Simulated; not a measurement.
Reactions of C$_{2}$H$_{6}$B$_{2}$, SMILES `BB1CC1`.

Computed with an electronic-structure code on PBE0-D4/def2-TZVP structures; ΔE is electronic, products minus reactants. CCSD(T)/CBS is the MP2 limit (def2-TZVPP, def2-QZVPP) plus CCSD(T) − MP2 in def2-TZVPP, frozen cores. This one scheme is used for every species, atoms too. DFT in def2-TZVPP. B3LYP here is the variant with VWN-RPA as its local correlation; programs differ in this. Open shells (•) are unrestricted, without spin–orbit coupling. Spin–orbit coupling would lower the free atoms: a little for B, C. Bonds to Br are less sure, by a few kJ/mol each and by 10 to 20 or more in all where they break to atoms, as the def2 sets lack core-valence functions. Scalar relativity is left out up to krypton. One conformer a species, not always the lowest. Close contacts that the SMILES don't draw, and that count in the energies: H···B 1.47 Å in `CC1BB1`.

| reaction | CCSD(T)/CBS(def2) (kJ/mol) |
| --- | --- |
| `BB1CC1` → `CC1BB1` | 37 |
| `BB1CC1` + H₂O → `OB1CC1` + BH₃ | -89 |
| `BB1CC1` + `[AlH2][O][AlH2]` → `[AlH2][O]B1CC1` + `[BH2][AlH2]` | 95 |
| `BB1CC1` + `BO[SiH2]Br` → `BO[SiH2]B` + `BrB1CC1` | 71 |
| `BB1CC1` + H–F → `FB1CC1` + BH₃ | ? |
| `BB1CC1` + `C[SiH2]B[SiH3]` → `[SiH3]BB1CC1` + `B[SiH2]C` | ? |
| `BB1CC1` → 2 B• + 2 C• + 6 H• | 3758 |
| `BB1CC1` + `CN([SiH3])B[SiH3]` → `[SiH3]BB1CC1` + `CNB[SiH3]` | ? |
| `BB1CC1` → `BC(B)=C` | -39 |
| `BB1CC1` + HCl → `ClB1CC1` + BH₃ | -53 |

Task: Fill in the missing values. (An estimate is asked.)

Result: Computed: `BB1CC1` + H–F → `FB1CC1` + BH₃: -85.4 kJ/mol; `BB1CC1` + `C[SiH2]B[SiH3]` → `[SiH3]BB1CC1` + `B[SiH2]C`: -7.8 kJ/mol; `BB1CC1` + `CN([SiH3])B[SiH3]` → `[SiH3]BB1CC1` + `CNB[SiH3]`: +28.8 kJ/mol.

Largest T1 diagnostic: 0.016, for `[SiH3]BB1CC1`.

Wall-clock times of runs on species here (2 to 15 atoms): CCSD(T)/def2-QZVPP single point (5 runs), 0.75 s to 3.7 min each on 2 threads; PBE0-D4/def2-TZVP relaxation (21 runs), 0.65 s to 2.1 min each on 2 to 4 threads; MP2/def2-QZVPP single point (16 runs), 6.5 to 46 s each on 2 to 4 threads; PBE0-D4/def2-TZVP vibrational analysis (17 runs), 0.8 s to 3.5 min each on 2 to 4 threads. They ran on various AMD EPYC, Arm Neoverse and Intel Xeon processors (where recorded). Some hosts were shared with other jobs. The program was a development build.
